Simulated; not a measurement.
Species: Cf. Configuration: [Rn] 5f10 7s2.

Calculated with a radial shooting solver on a logarithmic mesh with Libxc functionals: Dirac Kohn-Sham, PBEsol, spin-unpolarised, spherical densities, finite nucleus; open shells are shared between the two j in proportion to 2j + 1; Fermi nuclear charge, rms radius 5.84 fm (estimated from 0.836 A^(1/3) + 0.57 fm).

Energy parts (eV):
total: -899819.35
kinetic: 1141949.47
electron-nucleus: -2360075.65
Hartree: 332766.99
exchange-correlation: -14460.16

Orbitals (lengths in bohr, moments of r in powers of bohr; <r^-3> diverges for s and p1/2; r(max) is where P^2 peaks; r(90%) holds 90 % of the orbital's charge):
orbital,occ.,eigenvalue (eV),r(max),r(90%),<r^-3>
1s1/2,2,-135064.9,0.007216,0.0231,-
2s1/2,2,-25851.04,0.04399,0.0814,-
2p1/2,2,-25020.31,0.03075,0.0700,-
2p3/2,4,-19757.21,0.04050,0.0848,44560
3s1/2,2,-6654.537,0.1246,0.198,-
3p1/2,2,-6266.715,0.1148,0.190,-
3p3/2,4,-5034.118,0.1340,0.217,11360
3d3/2,4,-4419.250,0.1025,0.193,2036
3d5/2,6,-4178.679,0.1075,0.201,1506
4s1/2,2,-1755.001,0.2765,0.414,-
4p1/2,2,-1575.133,0.2716,0.415,-
4p3/2,4,-1243.554,0.3082,0.468,3105
4d3/2,4,-957.8128,0.2949,0.471,529.7
4d5/2,6,-898.2859,0.3051,0.486,380.2
4f5/2,6,-521.7008,0.2555,0.482,97.59
4f7/2,8,-505.3851,0.2599,0.489,90.52
5s1/2,2,-399.2619,0.5648,0.832,-
5p1/2,2,-325.7476,0.5770,0.865,-
5p3/2,4,-241.2963,0.6504,0.980,786.3
5d3/2,4,-133.3440,0.6915,1.10,114.0
5d5/2,6,-120.7946,0.7148,1.14,80.31
5f5/2,4.28571,-4.9101,0.8638,1.92,10.26
5f7/2,5.71429,-3.2954,0.8824,2.03,9.097
6s1/2,2,-55.8502,1.190,1.86,-
6p1/2,2,-34.2289,1.291,2.11,-
6p3/2,4,-21.3050,1.508,2.55,110.5
7s1/2,2,-4.0123,3.288,5.81,-

The highest occupied level is 5f7/2 at -3.295 eV. Summed over all electrons, <r^2> = 90.80 bohr^2, which gives a Langevin (diamagnetic) susceptibility term of -71.9 x 10^-6 cm^3/mol. For comparison, the ionisation energy in NIST's Atomic Spectra Database is 6.282 eV (measured). In exact Kohn-Sham theory the highest level is minus the ionisation energy, but local and semilocal functionals leave it too shallow, through self-interaction and a potential that decays too fast; potentials with the right tail come closer.

Beside tabulated values, note that spin-unpolarised runs miss the spin-polarisation part of the exchange energy of open shells.

Time and hardware: the run behind this took 0.23 s of wall time on one thread (processor not recorded).
